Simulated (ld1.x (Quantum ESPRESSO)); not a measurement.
Debugging a pseudopotential input (Th (Z = 90), ld1.x (Quantum ESPRESSO) 7.5)

Command:

```bash
ld1.x < Th.in > Th.out
```

Input:

```
&input
   title='Th', zed=90., rel=3, dft='PZ', iswitch=3,
   config='[Rn] 5f0 6d2 7s0 7p0',
   nld=4, rlderiv=3.60, eminld=-3.0, emaxld=5.0, deld=0.02
 /
 &inputp
   pseudotype=2, tm=.true., lloc=0,
   nlcc=.false.,
   file_pseudopw='Th.UPF', file_wfcaegen='ae.wfc', file_wfcncgen='nc.wfc', file_beta='beta', file_chi='chi'
 /
4
7P  2  1   0.00   0.00  3.30  3.30  0.0
6D  3  2   2.00   0.00  3.00  3.00  0.0
5F  4  3   0.00   0.00  1.55  1.55  0.0
7S  1  0   0.00   0.00  3.20  3.20  0.0
 &test
   configts(1)='5f0 6d2 7s0 7p0'
 /
```

Output:

```
Program LD1 v.7.5

 %%%%%%%%%%%%%%%%%%%%%%%%%%%%%%%%%%%%%%%%%%%%%%%%%%%%%%%%%%%%%%%%%%%%%%%%%%%%%%
     Error in routine ld1_readin (1):
     wrong rel
 %%%%%%%%%%%%%%%%%%%%%%%%%%%%%%%%%%%%%%%%%%%%%%%%%%%%%%%%%%%%%%%%%%%%%%%%%%%%%%

     stopping ...
```

This input was made by a single change from one that runs to its end. What was changed?

The change: rel changed from 1 to 3. The program refuses the input: "ld1_readin: wrong rel".
